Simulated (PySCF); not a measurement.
PySCF job for Ga2(mu-NH2)2(Cl)4 (Cl₄Ga₂H₄N₂), SMILES [Cl][Ga]([NH2])[Cl].[Cl][Ga]([Cl])[NH2] (of the two monomers; the molecule is their bridged dimer), neutral, multiplicity 1, PBE/def2-SVP. Coordinates come from a B3LYP-D3(BJ)/def2-SVP optimisation. The isomer is the one that the SMILES or the coordinates give; other isomers of the formula were not compared. One conformer was computed; it need not be the lowest.

```python
import numpy as np
from pyscf import gto, scf, dft, lo
from pyscf.data import radii
from pyscf.prop.polarizability import rks as pol

mol = gto.M(
    atom='''
    Ga    0.00000000    0.00000000    1.44872944
    Ga    0.00000000   -0.00000000   -1.44872945
    N     1.37937596    0.00000000    0.00000000
    H     1.98406307    0.82484513   -0.00000000
    H     1.98406307   -0.82484513    0.00000000
    Cl    0.00000000   -1.89076417    2.50033844
    Cl    0.00000000    1.89076418    2.50033843
    N    -1.37937596    0.00000000    0.00000000
    H    -1.98406307    0.82484513   -0.00000000
    H    -1.98406307   -0.82484513    0.00000000
    Cl    0.00000000   -1.89076418   -2.50033842
    Cl    0.00000000    1.89076417   -2.50033843
    ''',
    basis='def2-SVP',
    charge=0,
    spin=0,
    symmetry=True,
    max_memory=1600,
    verbose=4,
)
mf = dft.RKS(mol, xc='pbe').density_fit(auxbasis='def2-universal-jkfit')
mf.grids.level = 3
mf.conv_tol = 1e-10
mf.max_cycle = 100
mf.kernel()
mf.analyze()

# [left out here: the lines that compute and print the populations, bond orders and multipoles]
```

Log of the run:

```
PySCF version 2.14.0

[INPUT] verbose = 4
[INPUT] num. atoms = 12
[INPUT] num. electrons = 148
[INPUT] charge = 0
[INPUT] spin (= nelec alpha-beta = 2S) = 0
[INPUT] symmetry True subgroup None
[INPUT] Mole.unit = angstrom
[INPUT] Symbol           X                Y                Z      unit          X                Y                Z       unit  Magmom
[INPUT]  1 Ga     0.000000000000   0.000000000000   1.448729440000 AA    0.000000000000   0.000000000000   2.737701870195 Bohr   0.0
[INPUT]  2 Ga     0.000000000000   0.000000000000  -1.448729450000 AA    0.000000000000   0.000000000000  -2.737701889092 Bohr   0.0
[INPUT]  3 N      1.379375960000   0.000000000000   0.000000000000 AA    2.606642787209   0.000000000000   0.000000000000 Bohr   0.0
[INPUT]  4 H      1.984063070000   0.824845130000   0.000000000000 AA    3.749335816164   1.558731390881   0.000000000000 Bohr   0.0
[INPUT]  5 H      1.984063070000  -0.824845130000   0.000000000000 AA    3.749335816164  -1.558731390881   0.000000000000 Bohr   0.0
[INPUT]  6 Cl     0.000000000000  -1.890764170000   2.500338440000 AA    0.000000000000  -3.573026447441   4.724954870322 Bohr   0.0
[INPUT]  7 Cl     0.000000000000   1.890764180000   2.500338430000 AA    0.000000000000   3.573026466338   4.724954851425 Bohr   0.0
[INPUT]  8 N     -1.379375960000   0.000000000000   0.000000000000 AA   -2.606642787209   0.000000000000   0.000000000000 Bohr   0.0
[INPUT]  9 H     -1.984063070000   0.824845130000   0.000000000000 AA   -3.749335816164   1.558731390881   0.000000000000 Bohr   0.0
[INPUT] 10 H     -1.984063070000  -0.824845130000   0.000000000000 AA   -3.749335816164  -1.558731390881   0.000000000000 Bohr   0.0
[INPUT] 11 Cl     0.000000000000  -1.890764180000  -2.500338420000 AA    0.000000000000  -3.573026466338  -4.724954832528 Bohr   0.0
[INPUT] 12 Cl     0.000000000000   1.890764170000  -2.500338430000 AA    0.000000000000   3.573026447441  -4.724954851425 Bohr   0.0

nuclear repulsion = 1631.95393537933
[...]
MO #137 (Au #7), energy= 0.907169378810671 occ= 0
MO #138 (Ag #30), energy= 0.931027528015194 occ= 0
MO #139 (B1u #26), energy= 0.943407987645706 occ= 0
MO #140 (B3u #17), energy= 0.949942617945528 occ= 0
MO #141 (B3g #18), energy= 0.972167177063521 occ= 0
MO #142 (Ag #31), energy= 0.979579338390402 occ= 0
MO #143 (B2g #13), energy= 0.998113656167895 occ= 0
MO #144 (B2u #22), energy= 1.09033041801695 occ= 0
MO #145 (B1g #11), energy= 1.10368193479779 occ= 0
MO #146 (B1u #27), energy= 1.12642601891428 occ= 0
MO #147 (B3u #18), energy= 1.1480965598213 occ= 0
MO #148 (Ag #32), energy= 1.15990930048236 occ= 0
MO #149 (B3g #19), energy= 1.21244889028182 occ= 0
MO #150 (B1u #28), energy= 1.25677133658315 occ= 0
MO #151 (B2u #23), energy= 1.25695398331766 occ= 0
MO #152 (Au #8), energy= 1.25782150502037 occ= 0
MO #153 (Ag #33), energy= 1.26642557101339 occ= 0
MO #154 (B3g #20), energy= 1.34133819454081 occ= 0
MO #155 (B3u #19), energy= 1.4133573810883 occ= 0
MO #156 (B1g #12), energy= 1.6543692916235 occ= 0
MO #157 (B2g #14), energy= 1.68854583958236 occ= 0
MO #158 (B2u #24), energy= 1.7034568142634 occ= 0
MO #159 (Ag #34), energy= 1.75401739782651 occ= 0
MO #160 (B1u #29), energy= 1.78507452523314 occ= 0
MO #161 (B3u #20), energy= 1.90394999050998 occ= 0
MO #162 (B1g #13), energy= 1.91213700959113 occ= 0
MO #163 (Ag #35), energy= 1.98998824783095 occ= 0
MO #164 (B2u #25), energy= 1.99358582788988 occ= 0
MO #165 (B1u #30), energy= 2.02994998572588 occ= 0
MO #166 (Au #9), energy= 2.0591845961353 occ= 0
MO #167 (B2g #15), energy= 2.06208763561373 occ= 0
MO #168 (B2u #26), energy= 2.07823068859147 occ= 0
MO #169 (Ag #36), energy= 2.09070146529188 occ= 0
MO #170 (B1u #31), energy= 2.12143024511123 occ= 0
MO #171 (B1g #14), energy= 2.17302239326095 occ= 0
MO #172 (B3g #21), energy= 2.21267723913686 occ= 0
MO #173 (B3u #21), energy= 2.22117032557021 occ= 0
MO #174 (Ag #37), energy= 2.23126397691967 occ= 0
MO #175 (Au #10), energy= 2.42038873259647 occ= 0
MO #176 (B1u #32), energy= 2.44085952296183 occ= 0
MO #177 (B3g #22), energy= 2.45060800334917 occ= 0
MO #178 (B2g #16), energy= 2.48399469128014 occ= 0
MO #179 (B3u #22), energy= 2.59811451223394 occ= 0
MO #180 (Ag #38), energy= 2.61341520188622 occ= 0
MO #181 (B3u #23), energy= 2.91401789741555 occ= 0
MO #182 (Ag #39), energy= 2.92575597339037 occ= 0
MO #183 (B2u #27), energy= 3.22655171054005 occ= 0
MO #184 (B1g #15), energy= 3.24133767162828 occ= 0
 ** Mulliken pop on meta-lowdin orthogonal AOs  **
 ** Mulliken pop  **
pop of  0 Ga 1s           1.99999
pop of  0 Ga 2s           1.99992
pop of  0 Ga 3s           1.99709
pop of  0 Ga 4s           0.91470
pop of  0 Ga 5s           0.01214
pop of  0 Ga 2px          1.99999
pop of  0 Ga 2py          1.99999
pop of  0 Ga 2pz          1.99999
pop of  0 Ga 3px          1.99991
pop of  0 Ga 3py          1.99991
pop of  0 Ga 3pz          1.99991
pop of  0 Ga 4px          0.49497
pop of  0 Ga 4py          0.49488
pop of  0 Ga 4pz          0.49452
pop of  0 Ga 5px          0.00671
pop of  0 Ga 5py          0.01647
pop of  0 Ga 5pz          0.01191
pop of  0 Ga 3dxy         1.99849
pop of  0 Ga 3dyz         1.99756
pop of  0 Ga 3dz^2        1.99843
pop of  0 Ga 3dxz         1.99832
pop of  0 Ga 3dx2-y2      1.99796
pop of  0 Ga 4dxy         0.00404
pop of  0 Ga 4dyz         0.00297
pop of  0 Ga 4dz^2        0.00354
pop of  0 Ga 4dxz         0.00413
pop of  0 Ga 4dx2-y2      0.00327
pop of  0 Ga 5dxy         0.00276
pop of  0 Ga 5dyz         0.00083
pop of  0 Ga 5dz^2        0.00209
pop of  0 Ga 5dxz         0.00093
pop of  0 Ga 5dx2-y2      0.00080
pop of  1 Ga 1s           1.99999
pop of  1 Ga 2s           1.99992
pop of  1 Ga 3s           1.99709
pop of  1 Ga 4s           0.91470
pop of  1 Ga 5s           0.01214
pop of  1 Ga 2px          1.99999
pop of  1 Ga 2py          1.99999
pop of  1 Ga 2pz          1.99999
pop of  1 Ga 3px          1.99991
pop of  1 Ga 3py          1.99991
pop of  1 Ga 3pz          1.99991
pop of  1 Ga 4px          0.49497
pop of  1 Ga 4py          0.49488
pop of  1 Ga 4pz          0.49452
pop of  1 Ga 5px          0.00671
pop of  1 Ga 5py          0.01647
pop of  1 Ga 5pz          0.01191
pop of  1 Ga 3dxy         1.99849
pop of  1 Ga 3dyz         1.99756
pop of  1 Ga 3dz^2        1.99843
pop of  1 Ga 3dxz         1.99832
pop of  1 Ga 3dx2-y2      1.99796
pop of  1 Ga 4dxy         0.00404
pop of  1 Ga 4dyz         0.00297
pop of  1 Ga 4dz^2        0.00354
pop of  1 Ga 4dxz         0.00413
pop of  1 Ga 4dx2-y2      0.00327
pop of  1 Ga 5dxy         0.00276
pop of  1 Ga 5dyz         0.00083
pop of  1 Ga 5dz^2        0.00209
pop of  1 Ga 5dxz         0.00093
pop of  1 Ga 5dx2-y2      0.00080
pop of  2 N 1s            1.99987
pop of  2 N 2s            1.34862
pop of  2 N 3s            0.00463
pop of  2 N 2px           1.38068
pop of  2 N 2py           1.24050
pop of  2 N 2pz           1.53209
pop of  2 N 3px           0.00309
pop of  2 N 3py           0.00187
pop of  2 N 3pz           0.00366
pop of  2 N 3dxy          0.00192
pop of  2 N 3dyz          0.00012
pop of  2 N 3dz^2         0.00100
pop of  2 N 3dxz          0.00015
pop of  2 N 3dx2-y2       0.00020
pop of  3 H 1s            0.74383
pop of  3 H 2s            0.00971
pop of  3 H 2px           0.00067
pop of  3 H 2py           0.00090
pop of  3 H 2pz           0.00091
pop of  4 H 1s            0.74383
pop of  4 H 2s            0.00971
pop of  4 H 2px           0.00067
pop of  4 H 2py           0.00090
pop of  4 H 2pz           0.00091
pop of  5 Cl 1s           1.99999
pop of  5 Cl 2s           1.99978
pop of  5 Cl 3s           1.85113
pop of  5 Cl 4s           0.00220
pop of  5 Cl 2px          1.99991
pop of  5 Cl 2py          1.99989
pop of  5 Cl 2pz          1.99991
pop of  5 Cl 3px          1.90692
pop of  5 Cl 3py          1.64745
pop of  5 Cl 3pz          1.83858
pop of  5 Cl 4px          0.00039
pop of  5 Cl 4py          0.00064
pop of  5 Cl 4pz          0.00050
pop of  5 Cl 3dxy         0.00104
pop of  5 Cl 3dyz         0.00305
pop of  5 Cl 3dz^2        0.00096
pop of  5 Cl 3dxz         0.00044
pop of  5 Cl 3dx2-y2      0.00243
pop of  6 Cl 1s           1.99999
pop of  6 Cl 2s           1.99978
pop of  6 Cl 3s           1.85113
pop of  6 Cl 4s           0.00220
pop of  6 Cl 2px          1.99991
pop of  6 Cl 2py          1.99989
pop of  6 Cl 2pz          1.99991
pop of  6 Cl 3px          1.90692
pop of  6 Cl 3py          1.64745
pop of  6 Cl 3pz          1.83858
pop of  6 Cl 4px          0.00039
pop of  6 Cl 4py          0.00064
pop of  6 Cl 4pz          0.00050
pop of  6 Cl 3dxy         0.00104
pop of  6 Cl 3dyz         0.00305
pop of  6 Cl 3dz^2        0.00096
pop of  6 Cl 3dxz         0.00044
pop of  6 Cl 3dx2-y2      0.00243
pop of  7 N 1s            1.99987
pop of  7 N 2s            1.34862
pop of  7 N 3s            0.00463
pop of  7 N 2px           1.38068
pop of  7 N 2py           1.24050
pop of  7 N 2pz           1.53209
pop of  7 N 3px           0.00309
pop of  7 N 3py           0.00187
pop of  7 N 3pz           0.00366
pop of  7 N 3dxy          0.00192
pop of  7 N 3dyz          0.00012
pop of  7 N 3dz^2         0.00100
pop of  7 N 3dxz          0.00015
pop of  7 N 3dx2-y2       0.00020
pop of  8 H 1s            0.74383
pop of  8 H 2s            0.00971
pop of  8 H 2px           0.00067
pop of  8 H 2py           0.00090
pop of  8 H 2pz           0.00091
pop of  9 H 1s            0.74383
pop of  9 H 2s            0.00971
pop of  9 H 2px           0.00067
pop of  9 H 2py           0.00090
pop of  9 H 2pz           0.00091
pop of  10 Cl 1s          1.99999
pop of  10 Cl 2s          1.99978
pop of  10 Cl 3s          1.85113
pop of  10 Cl 4s          0.00220
pop of  10 Cl 2px         1.99991
pop of  10 Cl 2py         1.99989
pop of  10 Cl 2pz         1.99991
pop of  10 Cl 3px         1.90692
pop of  10 Cl 3py         1.64745
pop of  10 Cl 3pz         1.83858
pop of  10 Cl 4px         0.00039
pop of  10 Cl 4py         0.00064
pop of  10 Cl 4pz         0.00050
pop of  10 Cl 3dxy        0.00104
pop of  10 Cl 3dyz        0.00305
pop of  10 Cl 3dz^2       0.00096
pop of  10 Cl 3dxz        0.00044
pop of  10 Cl 3dx2-y2     0.00243
pop of  11 Cl 1s          1.99999
pop of  11 Cl 2s          1.99978
pop of  11 Cl 3s          1.85113
pop of  11 Cl 4s          0.00220
pop of  11 Cl 2px         1.99991
pop of  11 Cl 2py         1.99989
pop of  11 Cl 2pz         1.99991
pop of  11 Cl 3px         1.90692
pop of  11 Cl 3py         1.64745
pop of  11 Cl 3pz         1.83858
pop of  11 Cl 4px         0.00039
pop of  11 Cl 4py         0.00064
pop of  11 Cl 4pz         0.00050
pop of  11 Cl 3dxy        0.00104
pop of  11 Cl 3dyz        0.00305
pop of  11 Cl 3dz^2       0.00096
pop of  11 Cl 3dxz        0.00044
pop of  11 Cl 3dx2-y2     0.00243
 [note: PySCF takes these on meta-Lowdin orbitals]
 ** Mulliken atomic charges  **
charge of    0Ga =      0.54088
charge of    1Ga =      0.54088
charge of    2N =     -0.51841
charge of    3H =      0.24398
charge of    4H =      0.24398
charge of    5Cl =     -0.25521
charge of    6Cl =     -0.25521
charge of    7N =     -0.51841
charge of    8H =      0.24398
charge of    9H =      0.24398
charge of   10Cl =     -0.25521
charge of   11Cl =     -0.25521
Dipole moment(X, Y, Z, Debye): -0.00000, -0.00000,  0.00000
Mulliken charges [ 0.4645  0.4645 -0.3507  0.1695  0.1695 -0.2264 -0.2264 -0.3507  0.1695
  0.1695 -0.2264 -0.2264] spin [0. 0. 0. 0. 0. 0. 0. 0. 0. 0. 0. 0.]
lowdin charges [-0.2659 -0.2659 -0.0295  0.1087  0.1087  0.039   0.039  -0.0295  0.1087
  0.1087  0.039   0.039 ] spin [0. 0. 0. 0. 0. 0. 0. 0. 0. 0. 0. 0.]
meta_lowdin charges [ 0.5409  0.5409 -0.5184  0.244   0.244  -0.2552 -0.2552 -0.5184  0.244
  0.244  -0.2552 -0.2552] spin [0. 0. 0. 0. 0. 0. 0. 0. 0. 0. 0. 0.]
IAO charges [ 0.7087  0.7087 -0.6908  0.2845  0.2845 -0.2935 -0.2935 -0.6908  0.2845
  0.2845 -0.2935 -0.2935] spin [0. 0. 0. 0. 0. 0. 0. 0. 0. 0. 0. 0.]
bond order Ga1-Ga2: Mayer 0.016, Wiberg (Lowdin) 0.167
bond order Ga1-N3: Mayer 0.648, Wiberg (Lowdin) 0.799
bond order Ga2-N3: Mayer 0.648, Wiberg (Lowdin) 0.799
bond order N3-H4: Mayer 0.933, Wiberg (Lowdin) 0.982
bond order N3-H5: Mayer 0.933, Wiberg (Lowdin) 0.982
bond order Ga1-Cl6: Mayer 1.132, Wiberg (Lowdin) 1.509
bond order Ga1-Cl7: Mayer 1.132, Wiberg (Lowdin) 1.509
bond order Ga1-N8: Mayer 0.648, Wiberg (Lowdin) 0.799
bond order Ga2-N8: Mayer 0.648, Wiberg (Lowdin) 0.799
bond order N8-H9: Mayer 0.933, Wiberg (Lowdin) 0.982
bond order N8-H10: Mayer 0.933, Wiberg (Lowdin) 0.982
bond order Ga2-Cl11: Mayer 1.132, Wiberg (Lowdin) 1.509
bond order Ga2-Cl12: Mayer 1.132, Wiberg (Lowdin) 1.509
dipole / D [-0.  0.  0.] traceless quadrupole (Buckingham) / D A [[ 25.9197   0.       0.    ]
 [  0.      -5.2182   0.    ]
 [  0.       0.     -20.7015]]
ESP charges [ 0.1953  0.1953 -0.3581  0.265   0.265  -0.1836 -0.1836 -0.3581  0.265
  0.265  -0.1836 -0.1836]
Isotropic polarizability 97.5756312316
Polarizability anisotropy 36.6598223184
```

The calculation finished and met its thresholds.
